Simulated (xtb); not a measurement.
xtb input:

```bash
xtb mol.xyz --gfn 1 --sp --chrg -1 --uhf 0
```
mol.xyz:
```
9

C      1.58127501    -0.59400284    -0.55015376
C      0.84204229     0.27288941     0.17360442
C     -0.57247051     0.59247619    -0.21688990
O     -1.52558098    -0.31873362     0.40883161
H      2.55341308    -0.76711291    -0.03601969
H      1.14172926     0.73889377     1.13210057
H     -0.66889557     0.50859802    -1.30628459
H     -0.89138258     1.59414008     0.09864707
H     -1.03529703    -1.15282642     0.40153930
```

Question: Which total energy does the run end on?

Answer: -13.82746 Eh (GFN1-xTB).
